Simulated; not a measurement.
Two isomers of C2H9GeN: A = `NC[CH2][GeH3]`, B = `CC[NH][GeH3]`.

Gas-phase electronic energies from the program, PBE0-D4/def2-TZVP geometries. CCSD(T)/CBS is the MP2 limit (def2-TZVPP, def2-QZVPP) plus CCSD(T) − MP2 in def2-TZVPP, frozen cores. Functionals use def2-TZVPP. B3LYP here is the variant with VWN-RPA as its local correlation; programs differ in this. For Ge outer-core shells are correlated without core-valence functions, which leaves a few kJ/mol of doubt a bond. Scalar relativity is left out up to krypton. Each species was taken in one conformer, which may not be the lowest.

A:

```xyz
13

N    -0.611   -1.988   -0.761
C     0.024   -0.980    0.077
C    -0.257    0.411   -0.458
Ge    0.645    1.827    0.551
H    -0.406   -2.919   -0.420
H    -1.618   -1.880   -0.735
H     1.102   -1.168    0.059
H    -0.283   -1.031    1.135
H     0.055    0.473   -1.504
H    -1.332    0.619   -0.433
H     0.341    3.203   -0.065
H     0.172    1.830    2.018
H     2.169    1.602    0.535
```

B:

```xyz
13

C     0.1293   -1.6149    1.1984
C     0.2277   -0.7388   -0.0347
N    -0.1532    0.6315    0.2617
Ge   -0.3717    1.7991   -1.1417
H     0.8147   -1.2679    1.9775
H     0.3895   -2.6503    0.9653
H    -0.8835   -1.5901    1.6054
H    -0.4552   -1.1187   -0.8031
H     1.2418   -0.8216   -0.4587
H     0.4131    1.0153    1.0072
H    -0.6912    3.1758   -0.5404
H    -1.5414    1.2718   -1.9887
H     0.8800    1.9086   -2.0482
```

(1) Which isomer does CCSD(T)/CBS put lower? Give the gap. (Estimate.)

(2) Give E(B) − E(A) in kJ/mol with MP2/def2-TZVPP, PBE-D4, B3LYP-D4, HF/def2-TZVPP, B3LYP, ωB97M-V, B2PLYP. (An estimate is asked.)

Largest T1 diagnostic: 0.010.

Answers

(1) The program gave: B, by 16.1 kJ/mol.

(2) The program gave: MP2/def2-TZVPP -18.6, PBE-D4 -15.0, B3LYP-D4 -20.4, HF/def2-TZVPP -26.4, B3LYP -20.1, ωB97M-V -17.1, B2PLYP -20.5. None reverses the order clearly.

In def2-TZVPP, CCSD(T) changes the Hartree–Fock value by +8.7 kJ/mol (the triples alone add +0.4 kJ/mol) and MP2 changes it by +7.9 kJ/mol.

Wall-clock times of runs on species here (13 atoms): PBE0-D4/def2-TZVPP single point (2 runs), 2.7 to 4.8 s each on 2 to 4 threads; B97M-V/def2-TZVPP single point, 13 s on 2 threads; MP2/def2-QZVPP single point (2 runs), 6.5 to 25 s each on 2 to 4 threads, plus one NVIDIA H100 GPU for one of the runs; CCSD(T)/def2-TZVPP single point (2 runs), 6 s to 3.4 min each on 2 to 4 threads, plus one NVIDIA H100 GPU for one of the runs. They ran on AMD EPYC 7R13 or Arm Neoverse V2. The hosts and some GPUs were shared with other jobs. The program was a development build.
